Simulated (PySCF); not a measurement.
Species: C2H7N3Si.
SMILES: `CN[Si@H](N)C#N`

Torsions of this conformer, `[CH3:1][NH:2][Si@H:3]([NH2:4])[C:5]#[N:6]`: C1–N2–Si3–N4 -157°, H–N4–Si3–N2 62°, H–N4–Si3–N2 -145°.

The closed-shell ground state was solved at several levels (PySCF, density fitting, gas phase, non-relativistic). Isolated species at its PBE0-D3(BJ)/def2-SVP geometry (one conformer only).

```tsv
level	basis functions	total energy (Eh)	HOMO (eV)	LUMO (eV)	gap (eV)	dipole (D)
B3LYP/6-31G*	102	-534.2075	-6.81	-0.03	6.78	4.30
B3LYP/cc-pVTZ	282	-534.3534	-7.08	-0.38	6.70	4.39
PBE0/pcSseg-1	144	-533.7730	-7.33	-0.11	7.22	4.42
CAM-B3LYP/pcSseg-2	321	-534.2402	-8.82	0.61	9.43	4.43
CAM-B3LYP/def2-SVPD	180	-533.8547	-8.80	0.66	9.46	4.42
```

(1) What might B3LYP/def2-TZVP (234 basis functions) give for the same quantities?

(2) Over all these levels, which gives the widest orbital gap and which the narrowest?

(3) How much does the basis alone move the frontier levels among the 3 B3LYP rows (the withheld one included)?

(4) How far do the dipole and the HOMO energy spread over the levels?

Answers

(1) Total energy -534.3613 Eh, HOMO -7.14 eV, LUMO -0.50 eV, gap 6.64 eV, dipole 4.43 D.

(2) CAM-B3LYP/def2-SVPD (range-separated hybrid) has the widest, 9.46 eV, and B3LYP/def2-TZVP (global hybrid, 20 % exact exchange) the narrowest, 6.64 eV. Functional and basis both differ between the two, so the spread mixes both effects.

(3) The HOMO by 0.33 eV and the LUMO by 0.47 eV. By rising basis size (HOMO, LUMO in eV): 6-31G* -6.81, -0.03; def2-TZVP -7.14, -0.50; cc-pVTZ -7.08, -0.38.

(4) The dipole runs from 4.30 to 4.43 D (mean 4.40 D) and the HOMO from -8.82 to -6.81 eV.

Wall time of the runs with 13 atoms in the input: B3LYP/6-31G* indirect spin-spin coupling, 15 s; PBE0/pcSseg-1 NMR shielding, 18 s; B3LYP/def2-TZVP indirect spin-spin coupling, 51 s; B3LYP/cc-pVTZ indirect spin-spin coupling, 65 s; CAM-B3LYP/pcSseg-2 NMR shielding, 69 s; TDDFT CAM-B3LYP/def2-SVPD, 1.9 min. They ran on one thread of Arm Neoverse V1 or Intel Xeon Platinum 8488C. The times give a sense of scale, and aren't a controlled comparison. The hosts were shared with other jobs.
